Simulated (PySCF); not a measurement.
Highest occupied level (eV) of eight silicon and germanium compounds: PBE beside PBE0, computed with PySCF for isolated molecules in the bases named; differences from unrounded values. The eight are the first of their class met in an unordered collection, after screening for sound electronic states; none was chosen by its value. Each molecule has one DFT geometry for both levels.

```
molecule                                       basis   PBE0         PBE  difference
-----------------------------------------  ---------  -----  ----------  ----------
C2H4ClNSi, SMILES N1=C[Si@H](Cl)C1         def2-TZVP  -7.19       -5.85        1.34
CH₄ClGeNSi, SMILES Cl[Si@H]1N=[CH][GeH2]1  def2-TZVP  -7.01  (withheld)  (withheld)
C3H6GeO, SMILES C#CC[O][GeH3]              def2-TZVP  -7.59  (withheld)  (withheld)
CH₅F₂NSi₂, SMILES F[SiH2]/C=N/[SiH2]F      def2-TZVP  -7.41       -6.06        1.36
CH₁₀O₂Si₃, SMILES C[Si@H](O)O[SiH2][SiH3]  def2-TZVP  -7.87       -6.68        1.19
C3H7ClSi, SMILES C1([SiH2]Cl)CC1           def2-TZVP  -8.36  (withheld)  (withheld)
C3H7ClSi, SMILES C(/C[SiH3])=C/Cl          def2-TZVP  -7.03       -5.92        1.11
BH6NO2Si, SMILES N[SiH2]B(O)O              def2-TZVP  -7.56       -6.21        1.36
```

Problem. Fill in the missing entries. (Estimate from the structure and the level; the computed values follow.)

Solution. 
- CH₄ClGeNSi, SMILES Cl[Si@H]1N=[CH][GeH2]1, PBE: -5.74
- CH₄ClGeNSi, SMILES Cl[Si@H]1N=[CH][GeH2]1, difference: 1.27
- C3H7ClSi, SMILES C1([SiH2]Cl)CC1, PBE: -7.08
- C3H7ClSi, SMILES C1([SiH2]Cl)CC1, difference: 1.28
- C3H6GeO, SMILES C#CC[O][GeH3], PBE: -6.26
- C3H6GeO, SMILES C#CC[O][GeH3], difference: 1.34

PBE lies below PBE0 in 0 and above it in 8 of the eight; the mean signed difference is 1.28 and the largest 1.36 eV.
